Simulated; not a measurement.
The numbers below are computed, except where a source is named.
At4+, configuration [Hg] 6p1.

Level of theory: scalar-relativistic Kohn-Sham, exchange-only PBE, spin-polarised, spherical densities, point nucleus; open shells are filled with parallel spins first (spin-orbit coupling, left out, can overturn this in heavy ions) (a radial shooting solver on a logarithmic mesh with Libxc functionals).

Energy parts (eV):
part                   energy
total              -622036.24
kinetic             711317.90
electron-nucleus  -1556031.87
Hartree             233690.47
exchange            -11012.73

Orbitals (lengths in bohr, moments of r in powers of bohr; r(max) is where P^2 peaks):
orbital  occ.  eigenvalue (eV)   <1/r>    r(max)
1s up       1        -95988.04   107.4  0.009291
1s down     1        -95988.01   107.4  0.009291
2s up       1        -17435.19   25.25   0.05430
2s down     1        -17435.18   25.25   0.05430
2p up       3        -14829.26   21.86   0.04555
2p down     3        -14829.24   21.86   0.04555
3s up       1        -4284.778   9.346    0.1532
3s down     1        -4284.762   9.346    0.1532
3p up       3        -3545.788   8.373    0.1542
3p down     3        -3545.770   8.373    0.1542
3d up       5        -2828.068   7.834    0.1257
3d down     5        -2828.052   7.834    0.1257
4s up       1        -1040.246   4.043    0.3433
4s down     1        -1040.219   4.043    0.3433
4p up       3        -798.3310   3.612    0.3636
4p down     3        -798.3022   3.612    0.3636
4d up       5        -529.4640   3.255    0.3684
4d down     5        -529.4314   3.255    0.3684
4f up       7        -235.3020   2.883    0.3275
4f down     7        -235.2655   2.883    0.3274
5s up       1        -227.2018   1.744    0.7356
5s down     1        -227.1199   1.744    0.7356
5p up       3        -157.3973   1.500    0.8193
5p down     3        -157.3046   1.501    0.8193
5d up       5         -79.9292   1.178    0.9635
5d down     5         -79.6938   1.182    0.9628
6s up       1         -57.2215  0.7089     1.666
6s down     1         -56.2089  0.7131     1.657
6p up       1         -41.6751  0.5800     1.990
6p down     0         -40.5432  0.5800     1.985
7s up       0         -24.6272  0.3519     3.571
5f up       0         -22.0621  0.5311     1.915
5f down     0         -21.1147  0.5353     1.870

The highest occupied level is 6p up at -41.675 eV. Summed over all electrons, <r^2> = 40.30 bohr^2, which gives a Langevin (diamagnetic) susceptibility term of -31.9 x 10^-6 cm^3/mol.

The run behind this took 0.39 s of wall time on one thread (processor not recorded).
